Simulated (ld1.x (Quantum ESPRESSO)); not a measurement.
## Scattering properties, TM semilocal potential for europium

ld1.x (Quantum ESPRESSO) 7.5 input, shortened:

```
&input
   title='Eu', zed=63., rel=1, dft='PBESOL', iswitch=3,
   config='[Xe] 4f7 5d0 6s1 6p0'
 /
 &inputp
   pseudotype=1, tm=.true., lloc=3,
   nlcc=.true., rcore=0.45
 /
4
5S  1  0   2.00   0.00  1.95  1.95  0.0
5P  2  1   6.00   0.00  2.50  2.50  0.0
4D  3  2  10.00   0.00  0.60  0.60  0.0
4F  4  3   7.00   0.00  1.00  1.00  0.0
 &test
   configts(1)='4d10 4f7 5s2 5p6 5d0 6s1 6p0'
 /
```

Occupied shells without a wave of their own: 6s. They enter only through the test configuration that unscreens the potential, and ld1.x also counts them in the model core charge.

The phase is arctan(r·u′/u) with u = r·R(r), unwrapped; energies in Ry, scanned from -12 to 5 Ry. A pole is an energy at which the radial function vanishes at the test radius. The pseudo phase is shifted by a multiple of π to meet the all-electron one at the reference energy, and phase errors are pseudo minus all-electron; the curves can meet again beyond the range given. Levels narrower than the energy grid can be missing from the lists of poles.

Problem. For each channel, where are the poles, and over which energies does the pseudopotential scatter like the atom?

Solution.

```tsv
channel	radius (bohr)	reference energy (Ry)	poles, all-electron	poles, pseudo	unbroken range about the reference energy with phases within 0.05 rad	phase error 1 Ry above the reference energy (rad)
s	2.69	-3.75	-3.62, 3.42	-3.62, 2.17	below -1.1	-0.004
p	2.69	-2.21	-1.88, 4.98	-1.88, 3.84	below -0.1	-0.008
d	2.69	-10.36	0.64	0.63	below 3.4	+0.000
f	2.69	-0.66	-0.59, 3.80	-0.59, 3.87	the whole range	+0.002
```

A Bessel basis up to 400 Ry misses an occupied level by 0.16 Ry, so cutoffs and ghosts were not judged. The potential misses its own reference levels by up to 0.5 eV. ld1.x takes every shell without a wave as core, so the model core holds the 6s electrons as well and exchange and correlation see them twice. This cancels in the reference configuration, but the file is broken for other ones, and its errors say nothing about a proper core correction.

Phases in the d channel:

| E (Ry) | all-electron | pseudo |
| --- | --- | --- |
| -12.00 | 1.460 | 1.460 |
| -11.76 | 1.459 | 1.459 |
| -11.52 | 1.458 | 1.458 |
| -11.28 | 1.456 | 1.456 |
| -11.04 | 1.455 | 1.455 |
| -10.80 | 1.454 | 1.454 |
| -10.56 | 1.452 | 1.452 |
| -10.32 | 1.452 | 1.452 |
| -10.08 | 1.449 | 1.449 |
| -9.84 | 1.448 | 1.448 |
| -9.60 | 1.446 | 1.446 |
| -9.36 | 1.444 | 1.444 |
| -9.12 | 1.442 | 1.442 |
| -8.88 | 1.441 | 1.441 |
| -8.64 | 1.439 | 1.439 |
| -8.40 | 1.437 | 1.437 |
| -8.16 | 1.434 | 1.434 |
| -7.92 | 1.432 | 1.432 |
| -7.68 | 1.430 | 1.430 |
| -7.44 | 1.427 | 1.427 |
| -7.20 | 1.425 | 1.425 |
| -6.96 | 1.422 | 1.422 |
| -6.72 | 1.419 | 1.419 |
| -6.48 | 1.415 | 1.415 |
| -6.24 | 1.412 | 1.412 |
| -6.00 | 1.408 | 1.408 |
| -5.76 | 1.405 | 1.405 |
| -5.52 | 1.400 | 1.400 |
| -5.28 | 1.396 | 1.396 |
| -5.04 | 1.391 | 1.391 |
| -4.80 | 1.385 | 1.385 |
| -4.56 | 1.379 | 1.379 |
| -4.32 | 1.373 | 1.373 |
| -4.08 | 1.366 | 1.366 |
| -3.84 | 1.357 | 1.357 |
| -3.60 | 1.348 | 1.348 |
| -3.36 | 1.337 | 1.337 |
| -3.12 | 1.325 | 1.325 |
| -2.88 | 1.310 | 1.310 |
| -2.64 | 1.293 | 1.293 |
| -2.40 | 1.271 | 1.271 |
| -2.16 | 1.244 | 1.244 |
| -1.92 | 1.207 | 1.207 |
| -1.68 | 1.156 | 1.156 |
| -1.44 | 1.079 | 1.078 |
| -1.20 | 0.950 | 0.948 |
| -0.96 | 0.695 | 0.690 |
| -0.72 | 0.128 | 0.115 |
| -0.48 | -0.677 | -0.691 |
| -0.24 | -1.135 | -1.143 |
| 0.00 | -1.345 | -1.350 |
| 0.24 | -1.460 | -1.463 |
| 0.48 | -1.534 | -1.536 |
| 0.72 | -1.587 | -1.590 |
| 0.96 | -1.630 | -1.633 |
| 1.20 | -1.668 | -1.670 |
| 1.44 | -1.703 | -1.706 |
| 1.68 | -1.739 | -1.743 |
| 1.92 | -1.779 | -1.783 |
| 2.16 | -1.824 | -1.829 |
| 2.40 | -1.881 | -1.888 |
| 2.64 | -1.956 | -1.966 |
| 2.88 | -2.066 | -2.082 |
| 3.12 | -2.241 | -2.268 |
| 3.36 | -2.546 | -2.595 |
| 3.60 | -3.057 | -3.130 |
| 3.84 | -3.628 | -3.687 |
| 4.08 | -4.008 | -4.042 |
| 4.32 | -4.221 | -4.242 |
| 4.56 | -4.349 | -4.362 |
| 4.80 | -4.432 | -4.441 |

Timing: the calculation behind this needed 3.4 s on one thread (processor not recorded).
